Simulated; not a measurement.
Ionisation ladder of tin, from Sn VIII to Sn XVIII. Each ion is in the ground configuration listed by NIST, and IE = E(next ion) - E(this ion). Method: Dirac Kohn-Sham, PBE, spin-unpolarised, spherical densities, finite nucleus; open shells are shared between the two j in proportion to 2j + 1; Fermi nuclear charge, rms radius 4.6519 fm; computed with a radial shooting solver on a logarithmic mesh with Libxc functionals.

species,configuration,E (hartree),"IE, Delta-SCF (eV)","IE, NIST (eV)",kind,error (eV)
Sn VIII,[Kr] 4d7,-6164.75442,138.20,135,theory,+3.2
Sn IX,[Kr] 4d6,-6159.67567,160.39,156,theory,+4.4
Sn X,[Kr] 4d5,-6153.78140,183.39,184,theory,-0.6
Sn XI,[Kr] 4d4,-6147.04182,207.17,208,theory,-0.8
Sn XII,[Kr] 4d3,-6139.42862,231.68,232,theory,-0.3
Sn XIII,[Kr] 4d2,-6130.91471,256.89,258,theory,-1.1
Sn XIV,[Kr] 4d1,-6121.47411,282.79,282,theory,+0.8
Sn XV,[Kr],-6111.08184,384.22,379,theory,+5.2
Sn XVI,[Ar] 3d10 4s2 4p5,-6096.96184,412.86,407,theory,+5.9
Sn XVII,[Ar] 3d10 4s2 4p4,-6081.78957,441.90,437,theory,+4.9
Sn XVIII,[Ar] 3d10 4s2 4p3,-6065.54998,471.31,466,theory,+5.3

Reference values: NIST Atomic Spectra Database (exp. = measured, semi-emp. = semi-empirical, theory = theoretical value adopted there). The ionisation energy per charge of the ion left behind rises most, in proportion, at Sn XV ([Kr]), from 20.199 to 25.615 eV. Spin polarisation and multiplet splitting are left out, so open shells lie too high by an amount that depends on their filling. Sharing an open shell by 2j + 1 raises it above the true ground level by a part of the spin-orbit splitting, which enters the differences from NIST.

Beside tabulated values, note that spin-unpolarised runs miss the spin-polarisation part of the exchange energy of open shells.

Time and hardware: 12 timed runs behind this took 0.12 to 5.8 s of wall time each (median 0.14 s), on one thread (processor not recorded).
